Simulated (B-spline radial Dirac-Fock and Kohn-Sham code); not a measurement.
**Relativistic shifts of the levels of Cf⁵³⁺**

System: Cf⁵³⁺ in the configuration [Kr] 4d9.

Both columns are ΔSCF binding energies of the configuration average from a B-spline atomic structure program: non-relativistic Hartree-Fock with a point nucleus, and Dirac-Fock with a finite nucleus and the Coulomb interaction alone, averaged over the two j levels with weights 2j+1.

```csv
shell,Hartree-Fock (eV),Dirac-Fock (eV),shift (eV),shift (%)
1s,117894.4,138605.3,+20710.90,+17.57
2s,23089.1,28897.7,+5808.57,+25.16
2p,22442.9,24478.1,+2035.28,+9.07
3s,7918.4,9484.2,+1565.80,+19.77
3p,7607.4,8230.8,+623.44,+8.20
4s,3694.7,4226.9,+532.21,+14.40
4p,3545.3,3768.5,+223.18,+6.30
4d,3277.9,3298.2,+20.31,+0.62
```

Relativity binds 1s, 2s, 2p, 3s, 3p, 4s, 4p, 4d more strongly, among those listed most of all 2s in relative terms.

Values without a named source are computed, but for edge energies of neutral atoms, which are taken from tables.
